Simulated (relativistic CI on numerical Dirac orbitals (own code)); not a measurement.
## Es XXXIX: sensitivity of the levels to the model

Base calculation: Dirac-Coulomb-Breit CI, KLI orbitals optimised for each configuration, a model potential for QED, unscaled Slater integrals.

Configurations in the expansion (outside the closed core [Kr]): 4d10.4f14.5s, 4d10.4f14.5p, 4d10.4f14.5d, 4d10.4f13.5s2, 4d10.4f14.5f, 4d10.4f13.5s.5p, 4d10.4f14.5g, 4d10.4f13.5s.5d, 4d10.4f14.6s, 4d9.4f14.5s2, 4d10.4f14.6p, 4d10.4f13.5s.5f, 4d10.4f14.6d, 4d9.4f14.5s.5p, 4d10.4f13.5s.6s, 4d10.4f14.6f, 4d10.4f14.7s. Double excitations out of closed p, d and f shells are left out; levels of such configurations are missing from the list, as are those of other unlisted configurations, and high levels can miss mixing partners.

The lowest level and the first level of each name with at least 55 % of one term (blank where a level has no safe partner in the second run):

```
                   Level  Base (eV)  Shift (eV)
     4d10.4f14.5s 2S_1/2      0.000       0.000
    4d10.4f14.5p 2P°_1/2     83.665      +0.004
    4d10.4f14.5p 2P°_3/2    204.571      +0.005
   4d10.4f13.5s2 2F°_7/2    240.288      +0.074
   4d10.4f13.5s2 2F°_5/2    258.363      +0.060
  4d10.4f13.5s.5p 4G_5/2    332.106      +0.661
     4d10.4f14.5d 2D_3/2    333.027      +0.050
     4d10.4f14.5d 2D_5/2    355.507      -0.001
 4d10.4f13.5s.5p 4G_11/2    435.370      +0.598
  4d10.4f13.5s.5p 2D_3/2    437.076      +0.451
  4d10.4f13.5s.5p 4F_9/2    438.672      +0.269
  4d10.4f13.5s.5p 4D_1/2    452.048      +0.739
  4d10.4f13.5s.5p 4D_3/2    454.055      +0.519
  4d10.4f13.5s.5p 2F_5/2    470.093      -1.152
    4d10.4f14.5f 2F°_5/2    512.409      +0.003
    4d10.4f14.5f 2F°_7/2    518.207      +0.004
 4d10.4f13.5s.5d 4P°_5/2    567.777      +0.702
 4d10.4f13.5s.5d 4H°_7/2    587.957      +0.366
 4d10.4f13.5s.5d 4F°_3/2    590.688      +0.245
4d10.4f13.5s.5d 4H°_13/2    591.489      +0.426
     4d10.4f14.6s 2S_1/2    592.012      +0.046
4d10.4f13.5s.5d 4G°_11/2    594.983      +0.074
```

At this charge energies of transitions that change n are usually good to better than 1 %, and those within a shell (Δn = 0) to a few per cent.

(1) One thing was changed in a second run, which moved the levels as shown. Which?
A. Breit term removed
B. valence Slater integrals scaled by 0.9
C. QED terms removed
D. configuration mixing switched off

Answers

(1) B. Valence Slater integrals scaled by 0.9. Scaling acts on the splittings between terms and on the mixing, and leaves the fine structure of pure LS terms nearly alone; in jj coupling it moves the levels of one term differently.

LS names give the leading component of a level, which can be under half, so a name can repeat, a term be missing and a line seem to break the LS rules.

Cost: two timed runs behind this needed 1.1 s of wall time each, on one thread of Arm Neoverse V2. The hosts were shared, so the times are rough.
